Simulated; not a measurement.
Reactions of `BC(=C)C[SiH3]`.

Gas-phase electronic energies from the program, PBE0-D4/def2-TZVP geometries. CBS: MP2 limit from def2 TZ/QZ plus the TZ coupled-cluster correction, frozen cores. This one scheme is used for every species. DFT in def2-TZVPP. Scalar relativity is left out up to krypton. One conformer a species, not always the lowest. Close contacts that the SMILES don't draw, and that count in the energies: Cl···B 2.28 Å in `B[SiH2][SiH2]Cl`.

| reaction | ωB97X-V (kcal/mol) |
| --- | --- |
| `BC(=C)C[SiH3]` + `C[SiH](S)Cl` → `BS[SiH](C)Cl` + `C=CC[SiH3]` | -16.5 |
| `BC(=C)C[SiH3]` + `[SiH3][SiH2]Cl` → `B[SiH2][SiH2]Cl` + `C=CC[SiH3]` | 10.8 |
| `BC(=C)C[SiH3]` + `[AlH2][SH]` → `[AlH2][S][SiH3]` + `BC(=C)C` | -15.1 |
| `BC(=C)C[SiH3]` + `OB(O)O` → `OB(O)O[SiH3]` + `BC(=C)C` | -22.1 |
| `BC(=C)C[SiH3]` + `C[NH][ZnH]` → `B[N](C)[ZnH]` + `C=CC[SiH3]` | -33.2 |

(1) Give the CCSD(T)/CBS values in the same order. (An estimate is asked.)

Largest T1 diagnostic: 0.016, for `B[N](C)[ZnH]`.

## Answers

(1) The calculation gave: -16.7, 10.9, -15.3, -22.0, -33.6 kcal/mol.

Wall-clock times of runs on species here: PBE0-D4/def2-TZVP vibrational analysis (11 runs), 32 s to 3.5 min each. They ran on 2 to 4 threads of various Arm Neoverse and Intel Xeon processors (where recorded). Some shared hosts; development build.
